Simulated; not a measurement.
`[CH3][GeH]([CH3])[CH3]` → `C[CH2][GeH2][CH3]`  (isomerisation)

Calculated with an electronic-structure code (gas phase, PBE0-D4/def2-TZVP geometries, no zero-point term in ΔE). CCSD(T)/CBS is the MP2 limit (def2-TZVPP, def2-QZVPP) plus CCSD(T) − MP2 in def2-TZVPP, frozen cores. DFT in def2-TZVPP. For Ge outer-core shells are correlated without core-valence functions, which leaves a few kJ/mol of doubt a bond. Scalar relativity is left out up to krypton. One conformer a species, not always the lowest.

`[CH3][GeH]([CH3])[CH3]`:

Z-matrix (Å, degrees):
```
C
Ge 1 1.956
H 1 1.091 2 110.7
H 1 1.091 2 110.7 3 120.2
H 1 1.092 2 110.2 3 -119.9
C 2 1.956 1 109.9 3 -179.7
C 2 1.956 1 109.9 3 59.3
H 2 1.548 1 109.1 3 -60.2
H 6 1.091 2 110.7 1 179.7
H 6 1.092 2 110.2 1 -60.4
H 6 1.091 2 110.7 1 59.5
H 7 1.091 2 110.7 1 -59.5
H 7 1.092 2 110.2 1 60.4
H 7 1.091 2 110.7 1 -179.7
```

`C[CH2][GeH2][CH3]`:

Z-matrix (Å, degrees):
```
C
C 1 1.523
H 1 1.093 2 111.7
H 1 1.094 2 111.6 3 120.0
H 1 1.093 2 111.4 3 -120.0
Ge 2 1.963 1 113.2 3 60.4
H 2 1.094 1 110.7 3 -60.7
H 2 1.094 1 110.6 3 -178.4
C 6 1.956 2 110.8 1 -60.3
H 6 1.545 2 109.1 1 60.1
H 6 1.544 2 109.9 1 178.4
H 9 1.091 6 110.6 2 60.7
H 9 1.091 6 110.3 2 -59.4
H 9 1.091 6 110.5 2 -179.4
```

Question: Is it downhill or uphill in electronic energy at CCSD(T)/CBS, and by how much? (An estimate is asked.)

Answer: Computed: Uphill: ΔE = +0.43 eV.

Question: What do these levels give: LDA (SPW92), PBE, r2SCANh, HF/def2-TZVPP, CCSD(T)/def2-TZVPP, MP2/def2-QZVPP? (Best estimate.)

Answer: the program gave: LDA (SPW92) 0.36, PBE 0.41, r2SCANh 0.44, HF/def2-TZVPP 0.40, CCSD(T)/def2-TZVPP 0.45, MP2/def2-QZVPP 0.46 eV.

Largest T1 diagnostic among the species: 0.010.

At CCSD(T), def2-SVP lies −0.14 eV from the extrapolated value and def2-TZVPP +0.02 eV. In def2-TZVPP, CCSD(T) changes the Hartree–Fock value by +0.05 eV (the triples alone add +0.00 eV) and MP2 changes it by +0.08 eV. Leaving LDA and LC-ωPBE aside and taking each functional with its dispersion term where it has one, the values, not all of them listed here, spread over 0.05 eV, from revPBE-D4 to r2SCAN-D4. LDA lies −0.05 eV from PBE without D4.

Wall times of runs on species here (14 atoms): revPBE-D4/def2-TZVPP single point (2 runs), 1.8 to 1.9 s each; LC-wPBE/def2-TZVPP single point, 2.3 s; r2SCAN-D4/def2-TZVPP single point (2 runs), 3 to 3.7 s each; CCSD(T)/def2-SVP single point (2 runs), 4.6 to 7.5 s each; MP2/def2-QZVPP single point (2 runs), 22 to 24 s each; PBE0-D4/def2-TZVP vibrational analysis (2 runs), 2.5 min each. They ran on 4 threads of Intel Xeon Platinum 8488C (where recorded). Some hosts were shared with other jobs. The program was a development build.
